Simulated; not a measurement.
Values are calculated unless marked as measured or tabulated.
Problem. These are the eigenvalues of the occupied orbitals of an atom or ion with whole-number occupations (eV). Level of theory: Dirac Kohn-Sham, LB94 model potential, spin-unpolarised, spherical densities, finite nucleus; Fermi nuclear charge, rms radius of each element as measured or else 0.836 A^(1/3) + 0.57 fm (a radial shooting solver on a logarithmic mesh with Libxc functionals).

1s1/2: -154287.4
2s1/2: -30635.05
2p1/2: -29757.30
2p3/2: -22879.04
3s1/2: -8441.321
3p1/2: -8020.754
3p3/2: -6390.324
3d3/2: -5721.883
3d5/2: -5416.270
4s1/2: -2703.345
4p1/2: -2504.156
4p3/2: -2055.022
4d3/2: -1738.533
4d5/2: -1659.894
4f5/2: -1245.217
4f7/2: -1222.681
5s1/2: -1050.910
5p1/2: -965.0244
5p3/2: -835.2556
5d3/2: -705.2211
5d5/2: -684.3539
6s1/2: -542.0086
5f5/2: -528.0411

Which element is it, and in what charge state? The configuration may be excited. Open shells, if any, fill j = l - 1/2 first.

Solution. Z = 103, lawrencium, charge +23: Lr23+ in [Xe] 4f14 5d10 5f1 6s1. The list shows which subshells hold electrons but not how many an open one holds; the 1s level, -5670 hartree, gives Z - s = 106.5 by -(Z - s)^2/2, which with screening and relativity narrows Z to a few neighbours, and the depths of the outer levels then fix element, charge and occupations together.

The calculation behind this took 0.24 s (wall time) on one thread (processor not recorded).
